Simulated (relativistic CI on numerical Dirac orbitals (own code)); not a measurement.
**Electric-dipole lines of Rf³⁸⁺**

These numbers are calculated, not measured: Dirac-Coulomb-Breit CI, orbitals from a KLI potential per configuration, a model potential for QED, unscaled Slater integrals (own radial code, finite nucleus).

Configuration list (outside the closed core [Kr] 4d10): 4f14.5s2.5p4, 4f14.5s.5p5, 4f14.5s2.5p3.5d, 4f14.5p6, 4f14.5s2.5p3.5f, 4f14.5s.5p4.5d, 4f14.5s2.5p3.5g, 4f14.5s.5p4.5f, 4f13.5s2.5p5, 4f14.5p5.5d, 4f14.5s2.5p2.5d.5f, 4f14.5s.5p4.5g, 4f14.5s.5p3.5d2, 4f14.5s2.5p3.6s, 4f14.5s2.5p3.6p, 4f14.5p5.5f, 4f14.5p5.6s, 4f14.5s2.5p2.5f.6s, 4f14.5s.5p3.5d.6s, 4f13.5s2.5p4.5d, 4f14.5s.5p4.6s, 4f14.5s2.5p3.6d, 4f14.5s2.5p2.5d2, 4f14.5s2.5p.5d3, 4f14.5s2.5p.5d2.5f, 4f14.5s.5p2.5d3, 4f14.5s2.5p.5d2.5g, 4f14.5s.5p2.5d2.5f, 4f14.5p4.5d2, 4f14.5p3.5d3, 4f14.5p3.5d2.5f, 4f14.5p3.5d2.5g, 4f14.5s2.5p2.6s2, 4f14.5s2.5p.5d.6s2, 4f14.5s2.5p.5f.6s2, 4f14.5s.5p2.5d.6s2, 4f14.5s2.5p.5g.6s2, 4f14.5s.5p2.5f.6s2. Double excitations out of closed p, d and f shells are left out; levels of such configurations are missing from the list, as are those of other unlisted configurations, and high levels can miss mixing partners. These lack a partner that the ground configuration has and come out too high: 4f13.5s2.5p4.5d, 4f14.5s.5p4.5g, 4f14.5s2.5p3.6s, 4f14.5s2.5p3.6p, 4f14.5s.5p4.6s.

| λ vac (nm) | Lower | Upper | A (s⁻¹) | E lower (Ry) | E upper (Ry) |
| --- | --- | --- | --- | --- | --- |
| 3.9023 | 4f14.5s2.5p3.5d 3D°_2 [3] | 4f14.5s2.5p2.5d2 3D_1 [87] | 3.11e+12 | 10.3344 | 33.6861 |
| 3.9357 | 4f14.5s2.5p3.5d 3F°_3 [6] | 4f14.5s2.5p2.5d2 3D_2 [89] | 3.73e+12 | 10.5649 | 33.7188 |
| 3.9358 | 4f14.5s2.5p3.5d 3D°_2 [3] | 4f14.5s2.5p2.5d2 3F_2 [86] | 2.29e+12 | 10.3344 | 33.4878 |
| 3.9365 | 4f14.5s2.5p3.5d 3F°_3 [6] | 4f14.5s2.5p2.5d2 3F_3 [88] | 5.99e+12 | 10.5649 | 33.7143 |
| 3.9417 | 4f14.5s2.5p3.5d 3F°_4 [9] | 4f14.5s2.5p2.5d2 3D_3 [116] | 4.39e+12 | 12.4297 | 35.5482 |
| 3.9428 | 4f14.5s2.5p3.5d 3D°_3 [11] | 4f14.5s2.5p2.5d2 3P_2 [131] | 4.22e+12 | 13.3259 | 36.4384 |
| 3.9535 | 4f14.5s2.5p2.5d2 1G_4 [29] | 4f14.5s2.5p.5d3 1G°_4 [363] | 5.26e+12 | 23.4946 | 46.5441 |
| 3.9714 | 4f14.5s2.5p3.5d 3D°_2 [10] | 4f14.5s2.5p2.5d2 1F_3 [119] | 3.97e+12 | 12.6875 | 35.6335 |
| 3.9724 | 4f14.5s2.5p3.5d 3D°_2 [10] | 4f14.5s2.5p2.5d2 1D_2 [118] | 3.65e+12 | 12.6875 | 35.6275 |
| 3.9726 | 4f14.5s2.5p3.5d 3F°_4 [9] | 4f14.5s2.5p2.5d2 3F_4 [113] | 4.75e+12 | 12.4297 | 35.3683 |
| 3.9762 | 4f14.5s2.5p3.5d 3F°_4 [9] | 4f14.5s2.5p2.5d2 3G_5 [111] | 4.02e+12 | 12.4297 | 35.3480 |
| 3.9776 | 4f14.5s2.5p4 3P_2 [1] | 4f14.5s2.5p3.5d 3P°_1 [25] | 4.98e+12 | 0.0000 | 22.9100 |
| 3.9876 | 4f14.5s2.5p3.5d 3D°_3 [11] | 4f14.5s2.5p2.5d2 3F_3 [127] | 4.32e+12 | 13.3259 | 36.1784 |
| 3.9888 | 4f14.5s2.5p4 3P_2 [1] | 4f14.5s2.5p3.5d 3P°_2 [24] | 4.41e+12 | 0.0000 | 22.8458 |
| 3.9916 | 4f14.5s2.5p4 1S_0 [2] | 4f14.5s2.5p3.5d 3D°_1 [27] | 4.42e+12 | 0.5334 | 23.3631 |
| 3.9929 | 4f14.5s2.5p3.5d 3D°_1 [12] | 4f14.5s2.5p2.5d2 1D_2 [129] | 3.57e+12 | 13.5254 | 36.3477 |
| 3.9983 | 4f14.5s2.5p4 3P_2 [1] | 4f14.5s2.5p3.5d 3D°_3 [23] | 4.09e+12 | 0.0000 | 22.7912 |
| 3.9991 | 4f14.5s2.5p3.5d 3G°_5 [35] | 4f14.5s2.5p2.5d2 3H_6 [374] | 3.11e+12 | 24.0114 | 46.7980 |
| 4.0186 | 4f14.5s2.5p3.5d 3D°_3 [11] | 4f14.5s2.5p2.5d2 3F_4 [124] | 3.68e+12 | 13.3259 | 36.0020 |
| 4.0359 | 4f14.5s2.5p4 1D_2 [8] | 4f14.5s2.5p3.5d 1F°_3 [97] | 3.19e+12 | 11.7555 | 34.3345 |
| 4.0497 | 4f14.5s2.5p2.5d2 3F_2 [15] | 4f14.5s2.5p.5d3 3F°_2 [284] | 3.99e+12 | 20.9518 | 43.4539 |
| 4.0546 | 4f14.5s2.5p3.5d 3D°_3 [23] | 4f14.5s2.5p2.5d2 3G_4 [326] | 3.58e+12 | 22.7912 | 45.2659 |
| 4.1130 | 4f14.5s2.5p3.5d 3D°_2 [3] | 4f14.5s2.5p2.5d2 3G_3 [81] | 1.40e+12 | 10.3344 | 32.4899 |
| 4.1246 | 4f14.5s2.5p3.5d 3F°_3 [6] | 4f14.5s2.5p2.5d2 3H_4 [83] | 1.32e+12 | 10.5649 | 32.6586 |
| 4.6459 | 4f14.5s2.5p3.5d 3D°_2 [3] | 4f14.5s.5p4.5d 3G_3 [62] | 1.20e+12 | 10.3344 | 29.9490 |
| 4.6984 | 4f14.5s2.5p2.5d2 3F_2 [15] | 4f14.5s.5p3.5d2 3G°_3 [222] | 3.15e+12 | 20.9518 | 40.3472 |
| 4.7011 | 4f14.5s2.5p3.5d 3F°_3 [6] | 4f14.5s.5p4.5d 3G_3 [62] | 1.57e+12 | 10.5649 | 29.9490 |
| 4.7059 | 4f14.5s2.5p3.5d 3F°_4 [9] | 4f14.5s.5p4.5d 3F_4 [75] | 1.16e+12 | 12.4297 | 31.7940 |
| 4.7687 | 4f14.5s2.5p2.5d2 1G_4 [29] | 4f14.5s.5p3.5d2 3G°_5 [263] | 2.25e+12 | 23.4946 | 42.6040 |
| 4.8970 | 4f14.5s2.5p4 3P_2 [1] | 4f14.5s.5p5 3P°_2 [13] | 1.01e+12 | 0.0000 | 18.6085 |
| 5.7573 | 4f14.5s2.5p3.5d 3G°_4 [21] | 4f14.5s2.5p3.5f 3H_5 [163] | 1.23e+12 | 22.0203 | 37.8482 |
| 5.8334 | 4f14.5s2.5p3.5d 3G°_3 [20] | 4f14.5s2.5p3.5f 3G_4 [150] | 1.25e+12 | 21.7991 | 37.4206 |
| 5.9081 | 4f14.5s2.5p3.5d 3F°_3 [6] | 4f14.5s2.5p3.5f 3G_4 [48] | 1.05e+12 | 10.5649 | 25.9888 |
| 5.9112 | 4f14.5s2.5p3.5d 3D°_3 [23] | 4f14.5s2.5p3.5f 3F_4 [174] | 1.45e+12 | 22.7912 | 38.2072 |
| 5.9611 | 4f14.5s2.5p3.5d 3D°_2 [3] | 4f14.5s2.5p3.5f 3G_3 [45] | 7.44e+11 | 10.3344 | 25.6213 |
| 6.2950 | 4f14.5s2.5p3.5d 5D°_4 [32] | 4f14.5s2.5p3.5f 3G_5 [169] | 1.32e+12 | 23.6057 | 38.0817 |
| 6.3941 | 4f14.5s2.5p3.5d 3G°_5 [35] | 4f14.5s2.5p3.5f 3H_6 [175] | 1.31e+12 | 24.0114 | 38.2632 |
| 6.5345 | 4f14.5s2.5p3.5d 3F°_4 [9] | 4f14.5s2.5p3.5f 3G_5 [50] | 7.51e+11 | 12.4297 | 26.3752 |
| 6.5512 | 4f14.5s2.5p3.5d 1F°_3 [42] | 4f14.5s2.5p3.5f 1G_4 [200] | 1.86e+12 | 25.2665 | 39.1765 |
| 6.5840 | 4f14.5s2.5p4 3P_1 [7] | 4f14.5s2.5p3.5d 3P°_2 [43] | 1.01e+12 | 11.5089 | 25.3495 |
| 6.5941 | 4f14.5s2.5p3.5d 3D°_3 [11] | 4f14.5s2.5p3.5f 3F_4 [54] | 1.34e+12 | 13.3259 | 27.1454 |
| 6.6628 | 4f14.5s.5p5 3P°_2 [13] | 4f14.5s.5p4.5d 3D_3 [78] | 1.18e+12 | 18.6085 | 32.2854 |
| 6.7446 | 4f14.5s2.5p4 1D_2 [8] | 4f14.5s2.5p3.5d 1F°_3 [42] | 1.33e+12 | 11.7555 | 25.2665 |
| 6.8383 | 4f14.5s2.5p4 3P_2 [1] | 4f14.5s2.5p3.5d 3D°_3 [11] | 1.04e+12 | 0.0000 | 13.3259 |
| 6.8548 | 4f14.5s2.5p3.5f 3F_4 [54] | 4f14.5s2.5p2.5d.5f 1H°_5 [223] | 1.64e+12 | 27.1454 | 40.4394 |

Terms are leading LS components. Brackets give the number of a level in order of energy, since labels repeat. The list gives strong lines, with weight on those to low levels, without lines whose two gauges differ by over a factor of 2.5, among the lowest 400 of 9325 levels, so that lines to higher ones, which can be the strongest, are missing. Levels whose partners in the same complex of configurations lie outside the list can be far off, and so can their lines. Rates are taken at the computed energies, electric ones in the length gauge.

At this charge energies of transitions that change n are usually good to better than 1 %, and those within a shell (Δn = 0) to a few per cent.

From the table, what is the radiative lifetime of 4f14.5s.5p4.5d 3G_3?

The listed rates from this level add up to about 2.77e+12 s⁻¹, 97 % of its decay; with all channels τ = 3.51e-13 s.

LS names give the leading component of a level, which can be under half, so a name can repeat, a term be missing and a line seem to break the LS rules.

Time and hardware: the run behind this took 26 s of wall time on one thread of Intel Xeon Platinum 8259CL (Skylake/Cascade Lake). The host was shared with other jobs, which can slow a run.
